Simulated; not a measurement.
The numbers below are computed, except where a source is named.
Th+, 89 electrons, occupied as [Rn] 6d3 (not the ground configuration).

Level of theory: scalar-relativistic Kohn-Sham, BLYP, spin-polarised, spherical densities, finite nucleus; open shells are filled with parallel spins first (spin-orbit coupling, left out, can overturn this in heavy ions); Fermi nuclear charge, rms radius 5.7848 fm (a radial shooting solver on a logarithmic mesh with Libxc functionals).

Energy parts (Ry):
| part | energy |
|---|---|
| total | -52868.8615 |
| kinetic | 61557.9580 |
| electron-nucleus | -133234.0135 |
| Hartree | 19715.9955 |
| exchange-correlation | -908.8015 |

Orbitals (lengths in bohr, moments of r in powers of bohr; <r^-3> diverges for s and p1/2; r(max) is where P^2 peaks; r(90%) holds 90 % of the orbital's charge):
orbital	occ.	eigenvalue (Ry)	<r>	r(90%)	<r^-3>	r(max)
1s down	1	-8079.247	0.01410	0.0261	-	0.008453
1s up	1	-8079.247	0.01410	0.0261	-	0.008453
2s up	1	-1498.640	0.05923	0.0924	-	0.04996
2s down	1	-1498.637	0.05923	0.0924	-	0.04996
2p up	3	-1255.164	0.05486	0.0897	43290	0.04243
2p down	3	-1255.162	0.05486	0.0897	43290	0.04243
3s up	1	-375.8557	0.1528	0.224	-	0.1412
3s down	1	-375.8545	0.1528	0.224	-	0.1412
3p up	3	-307.8348	0.1565	0.234	10410	0.1434
3p down	3	-307.8335	0.1565	0.234	10410	0.1434
3d up	5	-246.5833	0.1422	0.220	1180	0.1171
3d down	5	-246.5811	0.1422	0.220	1180	0.1171
4s up	1	-94.71099	0.3318	0.475	-	0.3150
4s down	1	-94.70835	0.3318	0.475	-	0.3150
4p up	3	-72.45787	0.3565	0.515	2702	0.3355
4p down	3	-72.45541	0.3565	0.515	2702	0.3355
4d up	5	-49.31041	0.3707	0.549	277.6	0.3390
4d down	5	-49.30747	0.3707	0.549	277.6	0.3390
4f up	7	-24.52587	0.3703	0.576	61.16	0.2962
4f down	7	-24.52267	0.3702	0.576	61.17	0.2962
5s up	1	-21.11166	0.6974	0.985	-	0.6598
5s down	1	-21.10221	0.6975	0.985	-	0.6597
5p up	3	-14.32351	0.7847	1.12	619.2	0.7325
5p down	3	-14.31482	0.7848	1.12	619.0	0.7325
5d up	5	-6.99749	0.9291	1.35	51.01	0.8341
5d down	5	-6.98972	0.9287	1.35	51.01	0.8343
6s up	1	-3.70716	1.541	2.19	-	1.414
6s down	1	-3.67037	1.531	2.17	-	1.409
6p up	3	-2.07298	1.891	2.72	100.6	1.686
6p down	3	-2.00621	1.874	2.70	104.0	1.673
6d up	3	-0.59791	2.988	4.52	4.127	2.436
6d down	0	-0.50993	3.067	4.70	4.027	2.431

The highest occupied level is 6d up at -8.135 eV. The electron density at the nucleus is 5.73e+06 e/bohr^3 (large components only). The density falls to 0.001 e/bohr^3 at r = 4.72 bohr. Spin moment in Bohr magnetons: 3.

The calculation behind this took 0.41 s on one thread (processor not recorded).
